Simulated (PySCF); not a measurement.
B(F)(OH)2(NH3) (BFH₅NO₂), SMILES N.OB(O)F (of its parts, which are bonded in the computed structure), neutral, multiplicity 1. Atoms are numbered in the order given.

```xyz
10

B     -0.1603     0.0600     0.1108
F      0.1428     1.4244     0.1928
O     -0.0263    -0.6183     1.3480
H      0.3050    -0.0126     2.0204
O     -1.2907    -0.2839    -0.6643
H     -2.0275    -0.4868    -0.0779
N      1.1033    -0.5035    -0.9056
H      1.0561    -1.5228    -0.9519
H      2.0246    -0.2263    -0.5629
H      0.9705    -0.1286    -1.8473
```
Charge 0, spin multiplicity 1.

Geometry optimised at B3LYP-D3(BJ)/def2-SVP. The structure was generated by enumeration; whether it is a known compound was not checked. One conformer was computed; it need not be the lowest.

Method: PBE0/pcSseg-1 in PySCF.

GIAO shieldings, no solvent; atoms listed in one row are averaged. δ = σ(ref) − σ: ¹¹B against BF3 (σ = 88.8 ppm); ¹⁹F against CFCl3 (σ = 167.2 ppm); ¹⁷O against H2O (σ = 334.2 ppm); ¹H against TMS (σ = 31.56 ppm); ¹⁵N against NH3 (σ = 267.4 ppm), references at their B3LYP-D3(BJ)/def2-TZVP geometries, non-relativistic.

| nucleus | atoms | count | δ (ppm) |
|---|---|---|---|
| ¹¹B | B1 | 1 | -10.0 |
| ¹⁹F | F2 | 1 | -160.5 |
| ¹⁷O | O3, O5 | 2 | 60.2 |
| ¹H | H8, H9, H10 | 3 | 2.50 |
| ¹H | H6 | 1 | 1.29 |
| ¹H | H4 | 1 | 1.15 |
| ¹⁵N | N7 | 1 | 62.2 |
